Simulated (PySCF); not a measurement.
**Mayer bond orders and bond lengths**

C6H13NOSi.
Atom-mapped SMILES: `[CH2:1]=[N:2][C:3](=[O:4])[C@@H:5]([SiH3:6])[CH:7]([CH3:8])[CH3:9]` (hydrogens: H10, H11 on C1; H12 on C5; H13, H14, H15 on Si6; H16 on C7; H17, H18, H19 on C8; H20, H21, H22 on C9)

Geometry (GFN2-xTB, Å), atoms numbered from 1 in this order:
```xyz
22
C6H13NOSi angstrom
C      3.1739   -1.1255   -0.5834
N      2.0215   -0.9020   -1.0026
C      1.1695    0.1575   -0.9317
O      1.1271    1.0370   -1.7630
C      0.2015    0.0481    0.2188
Si     0.7361    1.4605    1.4009
C     -1.2388    0.1719   -0.2961
C     -1.5760   -1.0250   -1.1849
C     -2.2398    0.2688    0.8498
H      3.7764   -0.4039   -0.0298
H      3.6142   -2.0975   -0.7704
H      0.3289   -0.9225    0.7077
H      2.1972    1.4272    1.5257
H      0.3012    2.7407    0.8573
H      0.1607    1.2036    2.7219
H     -1.2979    1.0810   -0.9032
H     -0.8822   -1.0884   -2.0197
H     -2.5840   -0.9300   -1.5831
H     -1.5174   -1.9520   -0.6166
H     -3.2550    0.2654    0.4588
H     -2.0981    1.1841    1.4199
H     -2.1296   -0.5795    1.5228
```

Bond orders from the PBE0/pcSseg-1 density (PySCF). Geometry: GFN2-xTB, one conformer, isolated molecule.

Where do the orders between heavy atoms depart from those drawn in the SMILES?

The largest departure is 0.166, at C5–Si6 (drawn single, 0.834). Drawn single, order below 0.88: C5–Si6 (0.834).

Set the Mayer orders of the bonds between heavy atoms beside their lengths.

```json
{"bond": "C1–N2", "drawn as": "double", "length (Å)": "1.246", "Mayer order": "1.948"}
{"bond": "N2–C3", "drawn as": "single", "length (Å)": "1.361", "Mayer order": "1.027"}
{"bond": "C3–O4", "drawn as": "double", "length (Å)": "1.211", "Mayer order": "1.942"}
{"bond": "C3–C5", "drawn as": "single", "length (Å)": "1.508", "Mayer order": "0.941"}
{"bond": "C5–Si6", "drawn as": "single", "length (Å)": "1.918", "Mayer order": "0.834"}
{"bond": "C5–C7", "drawn as": "single", "length (Å)": "1.535", "Mayer order": "0.969"}
{"bond": "C7–C8", "drawn as": "single", "length (Å)": "1.529", "Mayer order": "1.036"}
{"bond": "C7–C9", "drawn as": "single", "length (Å)": "1.525", "Mayer order": "1.042"}
```

By pair of heavy elements: C–N: lowest N2–C3 (1.027, 1.361 Å), highest C1–N2 (1.948, 1.246 Å). C–C: lowest C3–C5 (0.941, 1.508 Å), highest C7–C9 (1.042, 1.525 Å); in 3 of the 6 pairs the longer bond (by over 0.003 Å) has the higher order (by 0.02 or more).

And the bonds to hydrogen?

C–H: 0.93 to 0.97 (10 bonds); H–Si: 0.94 to 0.95 (3 bonds).

Sum the orders of all bonds at each heavy atom with more than one neighbour and set the sums beside the valence in the SMILES.

C1 3.827 (drawn 4), N2 2.975 (drawn 3), C3 3.910 (drawn 4), C5 3.675 (drawn 4), Si6 3.674 (drawn 4), C7 3.977 (drawn 4), C8 3.920 (drawn 4), C9 3.923 (drawn 4). Orders between atoms that aren't bonded are not in these sums.

For a closed shell the Mayer order of atoms A and B is Σ (PS)μν (PS)νμ over the basis functions μ on A and ν on B, with P the density and S the overlap matrix.

Time and hardware: the PBE0/pcSseg-1 NMR shielding run behind this (22 atoms in its input) took 59 s of wall time on one thread of Arm Neoverse V1, with a peak memory of 1.1 GiB. The host was shared with other jobs, which can slow a run.
